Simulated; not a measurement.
The gradient vanishes at this geometry of disilazane (point group Cs).

```xyz
10

Si     1.2241     0.4566     0.8769
N     -0.0372     0.5535    -0.3181
Si    -1.2203    -0.6454    -0.7551
H      2.5765     0.1744     0.2924
H      1.3265     1.7492     1.6257
H      0.8674    -0.6525     1.8103
H     -0.0079     1.3772    -0.9180
H     -1.2852    -1.6327     0.3628
H     -0.8856    -1.3765    -2.0213
H     -2.5583    -0.0037    -0.9553
```
Charge 0, spin multiplicity 1.

**Question.** Is this stationary point a minimum or a saddle point for PBE/def2-TZVP, restricted? Give the evidence from the Hessian.

**Answer.** Minimum. Modes (cm⁻¹): 45, 54, 201, 335, 590, 619, 679, 681, 797, 891, 899, 904, 931, 936, 957, 972, 1171, 2132, 2137, 2150, 2155, 2178, 2187, 3486.
